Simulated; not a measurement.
Species: Ru29+. Configuration: [Ne] 3s2 3p3 (the NIST ground configuration).

Method: scalar-relativistic Kohn-Sham, r2SCAN, spin-unpolarised, spherical densities, finite nucleus; meta-GGA in the generalised Kohn-Sham scheme; Fermi nuclear charge, rms radius 4.4809 fm; computed with a radial shooting solver on a logarithmic mesh with Libxc functionals.

Energy parts (hartree):
| part | energy |
|---|---|
| total | -3917.93354 |
| kinetic | 4071.33752 |
| electron-nucleus | -8543.02931 |
| Hartree | 639.86076 |
| exchange-correlation | -86.10251 |

Orbitals (lengths in bohr, moments of r in powers of bohr; <r^-3> diverges for s and p1/2; r(90%) holds 90 % of the orbital's charge):
\begin{tabular}{lrrrrrr}
orbital & occ. & eigenvalue (hartree) & <r^2> & r(90%) & <r^4> & <r^-3> \\ \hline
1s & 2 & -862.1797 & 0.001510 & 0.0599 & 5.913e-06 & - \\
2s & 2 & -168.8660 & 0.02426 & 0.221 & 0.0009999 & - \\
2p & 6 & -157.0865 & 0.01902 & 0.203 & 0.0007071 & 3074 \\
3s & 2 & -63.53621 & 0.1439 & 0.516 & 0.03020 & - \\
3p & 3 & -59.68474 & 0.1379 & 0.511 & 0.02874 & 726.8 \\
3d & 0 & -54.66185 & 0.1093 & 0.469 & 0.01984 & 108.6 \\
4s & 0 & -32.10562 & 0.5164 & 0.956 & 0.3674 & - \\
\end{tabular}

The highest occupied level is 3p at -1624.1 eV. Summed over all electrons, <r^2> = 0.8670 bohr^2, which gives a Langevin (diamagnetic) susceptibility term of -0.687 x 10^-6 cm^3/mol.

Timing: the run behind this took 0.09 s (wall time) on one thread (processor not recorded).
